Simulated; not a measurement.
C₅H₅F₃ (`FC1=CCCC1(F)F`). Charge 0, multiplicity 1. All single points use the PBE0-D4/def2-TZVP geometry.

```xyz
13

F    -2.297    1.016   -0.762
C    -1.148    0.575   -0.276
C    -0.567    0.923    0.860
C     0.744    0.221    1.027
C     0.802   -0.775   -0.146
C    -0.343   -0.400   -1.074
F     0.094    0.171   -2.235
F    -1.081   -1.476   -1.457
H    -0.969    1.637    1.567
H     1.571    0.937    0.991
H     0.813   -0.286    1.992
H     1.747   -0.750   -0.688
H     0.634   -1.794    0.200
```

What is the dipole moment at PBE/def2-TZVPP? (Estimate.)

The calculation gave: 3.24 D, with components (1.79, 0.23, 2.69) D in this frame, pointing from negative to positive charge.

And with r2SCAN, B3LYP? (Estimate.)

Computed: r2SCAN 3.39 D, B3LYP 3.51 D.

Give the Mulliken charges with PBE, B3LYP, r2SCAN in def2-TZVPP. (Estimate.)

Computed: 
| atom | PBE | B3LYP | r2SCAN |
| --- | --- | --- | --- |
| F1 | -0.14 | -0.19 | -0.19 |
| C2 | 0.10 | 0.14 | 0.12 |
| C3 | -0.16 | -0.17 | -0.16 |
| C4 | -0.06 | -0.08 | 0.03 |
| C5 | -0.18 | -0.20 | -0.12 |
| C6 | 0.35 | 0.45 | 0.45 |
| F7 | -0.16 | -0.21 | -0.21 |
| F8 | -0.16 | -0.21 | -0.20 |
| H9 | 0.10 | 0.12 | 0.10 |
| H10 | 0.08 | 0.08 | 0.04 |
| H11 | 0.07 | 0.08 | 0.04 |
| H12 | 0.08 | 0.09 | 0.05 |
| H13 | 0.09 | 0.09 | 0.06 |

B3LYP here is the variant with VWN-RPA as its local correlation; programs differ in this.

Wall times of runs on this molecule (13 atoms): PBE0-D4/def2-TZVPP single point, 5 s; PBE0-D4/def2-TZVP relaxation, 76 s. They ran on 4 threads of Arm Neoverse V2. The hosts were shared, so the times are rough. The program was a development build.
